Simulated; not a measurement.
Computed with an electronic-structure code on PBE0-D4/def2-TZVP structures; ΔE is electronic, products minus reactants. CCSD(T)/CBS is the MP2 limit (def2-TZVPP, def2-QZVPP) plus CCSD(T) − MP2 in def2-TZVPP, frozen cores. This one scheme is used for every species. Functionals use def2-TZVPP. B3LYP here is the variant with VWN-RPA as its local correlation; programs differ in this. HSE06 is defined as in plane-wave codes. One conformer a species, not always the lowest.

`CS[SiH2]N` → NH₃ + `CS[SiH]`  (silylene formation by 1,1-elimination)

```json
{"level": "B3LYP-D4", "ΔE (kJ/mol)": "202.5"}
{"level": "HSE06-D4", "ΔE (kJ/mol)": "211.5"}
{"level": "PBE-QIDH", "ΔE (kJ/mol)": "223.9"}
{"level": "MP2/def2-QZVPP", "ΔE (kJ/mol)": "225.6"}
```

Q: What does CCSD(T)/CBS give? (Best estimate.)

A: the program gave: +210.1 kJ/mol. The listed levels differ from it by -7.6, 1.4, 13.8, 15.5 kJ/mol.

Largest T1 diagnostic among the species: 0.016.

From BLYP to BHLYP (50 % exact exchange), in def2-TZVPP and without D4, ΔE moves by +42.4 kJ/mol. Leaving LDA and LC-ωPBE aside and taking each functional with its dispersion term where it has one, the values, not all of them listed here, spread over 40.4 kJ/mol, from BLYP-D4 to r2SCAN0-D4. LDA lies +32.6 kJ/mol from PBE without D4.

CCSD(T)/CBS has its own doubt, a few kJ/mol and more with outer-core shells, so smaller differences from it don't rank the levels.

Wall-clock times of runs on species here (4 to 11 atoms): BLYP-D4/def2-TZVPP single point (3 runs), 0.46 to 1.1 s each; PBE0-D4/def2-TZVP vibrational analysis (3 runs), 7.5 to 65 s each. They ran on 2 to 4 threads of various AMD EPYC, Arm Neoverse and Intel Xeon processors. The hosts were shared, and the program was a development build.
